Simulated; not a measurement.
Task: Name a neutral molecule of C, N, Si and H with HOMO–LUMO gap (ωB97M-V/def2-TZVPP) between 10.35 and 10.65 eV and HOMO energy (B3LYP/def2-TZVPP) between -6.20 and -5.90 eV (PBE0-D4/def2-TZVP geometry).

Result: `NC1C[SiH2]1` (10.47 eV, -6.14 eV); `NC1=C[SiH2]1` (10.47 eV, -6.18 eV); `C=C(N)[SiH3]` (10.53 eV, -6.04 eV); `NC1=C[SiH2]C1` (10.48 eV, -5.96 eV); `CNC1C[SiH2]1` (10.39 eV, -6.07 eV); `C[SiH]1N=C1N` (10.52 eV, -6.06 eV). Other molecules can fit too; these were computed, each in one conformer that needn't be the lowest.

B3LYP here is the variant with VWN-RPA as its local correlation; programs differ in this.

Wall times of runs on species here: PBE0-D4/def2-TZVP vibrational analysis (5 runs), 2 to 3.7 min each. They ran on 2 to 4 threads of various AMD EPYC and Arm Neoverse processors (where recorded). Some shared hosts; development build.
